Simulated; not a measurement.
All-electron atom: the arsenic ion As+ in [Ar] 3d10 4s2 4p2.

All-electron calculation, scalar-relativistic Kohn-Sham, LDA (Slater exchange, Perdew-Wang correlation), spin-polarised, spherical densities, point nucleus; open shells are filled with parallel spins first. Program: a radial shooting solver on a logarithmic mesh with Libxc functionals.

Energy parts (hartree):
part                       energy
total                 -2257.43955
kinetic                2300.09852
electron-nucleus      -5433.43879
Hartree                 956.17625
exchange-correlation    -80.27552

Orbitals (lengths in bohr, moments of r in powers of bohr; r(90%) holds 90 % of the orbital's charge):
orbital  occ.  eigenvalue (hartree)   <1/r>  r(90%)
1s up       1             -430.2831   33.42  0.0814
1s down     1             -430.2793   33.42  0.0814
2s up       1             -54.90544   7.356   0.314
2s down     1             -54.90335   7.356   0.314
2p up       3             -48.24141   7.216   0.290
2p down     3             -48.23818   7.216   0.290
3s up       1              -7.32177   2.382   0.896
3s down     1              -7.31702   2.383   0.896
3p up       3              -5.26107   2.231   0.949
3p down     3              -5.25548   2.232   0.948
3d up       5              -1.86180   1.907    1.14
3d down     5              -1.85294   1.912    1.13
4s up       1              -0.89020  0.7045    2.78
4s down     1              -0.83145  0.7079    2.79
4p up       2              -0.52000  0.5687    3.46
4p down     0              -0.46204  0.5620    3.56

The highest occupied level is 4p up at -14.150 eV. Spin moment in Bohr magnetons: 2. The density falls to 0.001 e/bohr^3 at r = 3.93 bohr. For comparison, the ionisation energy in NIST's Atomic Spectra Database is 18.589 eV (measured). In exact Kohn-Sham theory the highest level is minus the ionisation energy, but local and semilocal functionals leave it too shallow, through self-interaction and a potential that decays too fast; potentials with the right tail come closer. Summed over all electrons, <r^2> = 29.73 bohr^2, which gives a Langevin (diamagnetic) susceptibility term of -23.5 x 10^-6 cm^3/mol.

Timing: the calculation behind this took 0.16 s (wall time) on one thread (processor not recorded).
